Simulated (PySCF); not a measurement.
Simulated Cl 2p region for Ge(OMe)2Cl2 (`C[O][Ge]([Cl])([Cl])[O]C`), binding energy against the vacuum level.

Every computed line was given a Gaussian of 0.4 eV full width at half maximum and an area set by the number of equivalent atoms (split 2:1 within a doublet); the highest printed point is 100. The calculation used PySCF, delta-SCF UKS SCAN, pcX-2 on the ionised atom, pcseg-1 elsewhere, spin-free X2C.

binding energy (eV), intensity and a bar:
```
    205.5          1 
    205.6          5 ##
    205.7         19 ######
    205.8         47 ##############
    205.9         81 ########################
    206.0        100 ##############################
    206.1         87 ##########################
    206.2         53 ################
    206.3         23 #######
    206.4          7 ##
    206.5          2 
    206.6          0 
    206.7          0 
    206.8          0 
    206.9          0 
    207.0          0 
    207.1          0 
    207.2          1 
    207.3          5 ##
    207.4         15 #####
    207.5         32 #########
    207.6         47 ##############
    207.7         49 ###############
    207.8         36 ###########
    207.9         19 ######
    208.0          7 ##
    208.1          2 #
    208.2          0
```

Question: How many maxima does the curve show, and how many computed lines lie under it?

Answer: The curve has 2 maxima (at 206.0 and 207.7 eV). Under it lie 2 lines from 1 inequivalent chlorine site, drawn as a 2p3/2, 2p1/2 pair.

Question: Decompose the envelope and assign each component. Bonds: Ge1–O2, Ge1–O7, Ge1–Cl12, Ge1–Cl13, O2–C3, O7–C8. Hydrogens: H4, H5, H6 on C3; H9, H10, H11 on C8.

Answer: 
```json
{"position (eV)": "206.01", "relative area": "1.33", "line": "Cl 2p3/2", "atoms": "Cl12/Cl13", "environment": "chlorine bonded to Ge"}
{"position (eV)": "207.66", "relative area": "0.67", "line": "Cl 2p1/2", "atoms": "Cl12/Cl13", "environment": "chlorine bonded to Ge"}
```

Question: What are the centre and the root-mean-square width of the whole band?

Answer: The area-weighted mean of the lines is 206.56 eV. Their own spread about it is 0.78 eV (rms) and each Gaussian has σ = 0.4/2.355 = 0.17 eV; the variances add, which gives 0.80 eV.

No satellites, vibrations or lifetime broadening are included. Topologically equivalent atoms share the value of their first member; where this conformer doesn't relate them by symmetry, their own values could differ. Spin–orbit coupling isn't in the SCF: each 2p doublet comes from a relaxed spin-free hole plus a matrix of the shell (mean-field spin–orbit coupling and the ground-state 2p splitting), with 2p3/2 averaged over its two sublevels. 2p1/2 minus 2p3/2 (ligand field included): Cl 1.65 eV. Isolated species at its PBE0-D3(BJ)/def2-SVP geometry (one conformer only).

Time and hardware: the PySCF run behind this (13 atoms in its input) took 2.2 min on one thread of Intel Xeon at 2.5 GHz, with a peak memory of 0.68 GiB. The host was shared with other jobs, which can slow a run.
